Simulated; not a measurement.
Reactions of C2H7BS, SMILES `BCCS`.

Computed with an electronic-structure code on PBE0-D4/def2-TZVP structures; ΔE is electronic, products minus reactants. CCSD(T)/CBS adds triple-zeta CCSD(T) − MP2 to the extrapolated MP2 energy (def2 sets, frozen cores). This one scheme is used for every species, atoms too. For atomizations the MP2-based limit and the directly extrapolated one differ by several kJ/mol either way, and by 10 to 25 for some Ge, Se and Sn compounds, so smaller differences from it don't rank the levels. Open shells (•) are unrestricted, without spin–orbit coupling. Spin–orbit coupling would lower the free atoms: a little for B, C, S. def2 core potentials past Kr. For Ge, Sn outer-core shells are correlated without core-valence functions, so the limit isn't a true one: a few kJ/mol of doubt a bond, and 10 to 20 or more in all where bonds break to atoms. Scalar relativity is left out up to krypton. One conformer a species, not always the lowest.

(1) Order these by ΔE at CCSD(T)/CBS, lowest first. (Estimate.)
A. `BCCS` + `N=C=N` → `BN=C=N` + `CCS`
B. `BCCS` → `CCBS`
C. `BCCS` + `CO[SiH](F)SC` → `B[SiH](F)OC` + `CSCCS`
D. `BCCS` + CH₃NH₂ → `BNC` + `CCS`
E. `BCCS` → B• + 2 C• + 7 H• + S•
F. `BCCS` + `C[O][SnH2][NH2]` → `[BH2][SnH2][NH2]` + `COCCS`
G. `BCCS` + `C[NH][GeH3]` → `BC[NH][GeH3]` + `CCS`
H. `BCCS` + `BCC(C)C` → `BCB` + `CC(C)CCS`

Largest T1 diagnostic: 0.017, for `N=C=N`.

Results:

(1) D (-1.65 eV), B (-1.52 eV), A (-1.20 eV), H (-0.27 eV), G (+0.06 eV), F (+1.10 eV), C (+1.39 eV), E (+40.66 eV).

Wall-clock times of runs on species here (5 to 18 atoms): PBE0-D4/def2-TZVP relaxation (18 runs), 4.4 to 68 s each on 2 to 4 threads, plus one NVIDIA H100 GPU for 2 of the runs; PBE0-D4/def2-TZVP vibrational analysis (16 runs), 10 s to 4.3 min each on 2 to 4 threads. They ran on various AMD EPYC, Arm Neoverse and Intel Xeon processors (where recorded). Some hosts and some GPUs were shared, so the times are rough. The program was a development build.
